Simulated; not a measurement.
The numbers below are computed, except where a source is named.
All-electron atom: At3+ in [Xe] 4f13 5d10 6s2 6p3 (not the ground configuration).

Code: a radial shooting solver on a logarithmic mesh with Libxc functionals. Model: Dirac Kohn-Sham, BLYP, spin-unpolarised, spherical densities, finite nucleus; open shells are shared between the two j in proportion to 2j + 1; Fermi nuclear charge, rms radius 5.5391 fm.

Energy parts (eV):
part                       energy
total                  -623444.73
kinetic                 735131.70
electron-nucleus      -1581458.65
Hartree                 234158.77
exchange-correlation    -11276.54

Orbitals (lengths in bohr, moments of r in powers of bohr; r(max) is where P^2 peaks):
orbital     occ.  eigenvalue (eV)    r(max)      <r>       <r^4>  small-component weight
1s1/2          2        -95733.74  0.009301  0.01529   2.957e-07                1.06e-01
2s1/2          2        -17386.64   0.05456  0.06360  0.00004170                2.46e-02
2p1/2          2        -16731.69   0.03964  0.05196  0.00002434                2.48e-02
2p3/2          4        -14131.64   0.04771  0.06126  0.00004102                2.15e-02
3s1/2          2        -4285.698    0.1536   0.1653    0.001496                8.34e-03
3p1/2          2        -3986.915    0.1428   0.1559    0.001286                8.30e-03
3p3/2          4        -3400.804    0.1590   0.1728    0.001885                7.36e-03
3d3/2          4        -2910.773    0.1231   0.1498    0.001222                7.25e-03
3d5/2          6        -2787.544    0.1275   0.1548    0.001367                7.00e-03
4s1/2          2        -1049.244    0.3436   0.3623     0.03161                2.94e-03
4p1/2          2        -917.7477    0.3404   0.3622     0.03286                2.84e-03
4p3/2          4        -770.1604    0.3726   0.3968     0.04693                2.48e-03
4d3/2          4        -556.1457    0.3622   0.3978     0.05196                2.28e-03
4d5/2          6        -528.4860    0.3717   0.4086     0.05759                2.19e-03
4f5/2    5.57143        -249.9637    0.3232   0.4091     0.07292                1.85e-03
4f7/2    7.42857        -243.2927    0.3274   0.4147     0.07683                1.81e-03
5s1/2          2        -227.4901    0.7307   0.7793      0.6551                8.65e-04
5p1/2          2        -179.6691    0.7591   0.8212      0.8335                7.79e-04
5p3/2          4        -148.4084    0.8313   0.9031       1.222                6.61e-04
5d3/2          4         -79.2877    0.9282    1.059       2.568                4.81e-04
5d5/2          6         -74.9702    0.9544    1.092       2.906                4.55e-04
6s1/2          2         -50.0509     1.636    1.796       18.60                1.86e-04
6p1/2          1         -37.6536     1.820    2.033       31.36                1.44e-04
6p3/2          2         -33.0233     2.014    2.244       46.14                1.20e-04

The highest occupied level is 6p3/2 at -33.023 eV. The density falls to 0.001 e/bohr^3 at r = 3.81 bohr.

The calculation behind this took 0.17 s (wall time) on one thread (processor not recorded).
